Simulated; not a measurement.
A nudged elastic band was laid between two geometries of CH$_{4}$BBrO (8 atoms, charge 0, multiplicity 1).

Method: RKS PBE-D4/def2-SVP.

```
movable images  : 5
climbing image  : yes
spring          : 5.0 eV/Å²
optimiser       : quadratic models (default)
start path      : IDPP
force threshold : 0.05 eV/Å
iteration limit : 60
end points      : relaxed
```

First end point:

```xyz
8
Properties=species:S:1:pos:R:3
O -0.325 1.400 -0.785
B -0.207 0.522 0.248
C 0.635 -0.790 0.003
Br -0.820 -2.122 -0.190
H -0.908 2.149 -0.569
H -0.751 0.735 1.321
H 1.251 -1.134 0.854
H 1.217 -0.817 -0.937
```

Last end point:

```xyz
8
Properties=species:S:1:pos:R:3
O -1.342 0.821 -0.348
B -0.145 0.584 0.237
C 0.652 -0.743 -0.042
Br -0.185 -2.004 -1.289
H -1.724 1.678 -0.085
H 0.351 1.401 1.006
H 0.826 -1.289 0.908
H 1.660 -0.506 -0.443
```

**Question.** What changes between the two ends?

**Answer.** No bond is made or broken. The dihedral H6–B2–C3–H8 goes from -171 to -58°.

**Question.** What energy profile does the band end with?

**Answer.** It converged. The highest image is number 3 of 0 to 6, 0.092 eV above the first end and 0.052 eV above the last; the last end lies 0.040 eV above the first. A vibrational analysis at the climbing image gives one clearly imaginary mode, 136i cm⁻¹: a first-order saddle point.

```tsv
image	path coordinate (Å)	energy (eV)	dihedral H6–B2–C3–H8 (°)
0	0.00	0.000	-171
1	0.43	0.024	-152
2	0.85	0.071	-132
3	1.28	0.092	-112
4	1.70	0.077	-93
5	2.12	0.051	-75
6	2.53	0.040	-58
```

**Question.** What is the geometry of the highest image?

**Answer.** 
```xyz
8
Properties=species:S:1:pos:R:3:forces:R:3
O -0.889 1.098 -0.738 -0.01 0.00 -0.02
B -0.189 0.555 0.288 0.01 -0.01 0.02
C 0.642 -0.768 0.027 0.00 0.00 0.00
Br -0.489 -2.159 -0.793 0.00 0.00 0.00
H -1.354 1.914 -0.484 0.00 0.01 0.01
H -0.167 1.103 1.382 -0.01 0.01 -0.01
H 1.064 -1.213 0.947 0.00 0.00 0.00
H 1.474 -0.587 -0.685 0.00 0.00 0.00
```

**Question.** What are the harmonic wavenumbers there?

**Answer.** 136i, 144, 403, 519, 637, 739, 847, 917, 988, 1038, 1120, 1184, 1364, 1404, 2502, 3010, 3093, 3753 cm⁻¹.

The band took 5 iterations and roughly 70 core-seconds.

The run took 39 s on 2 threads of Intel(R) Xeon(R) Platinum 8488C (Sapphire Rapids) (shared host), peak memory 0.15 GiB.
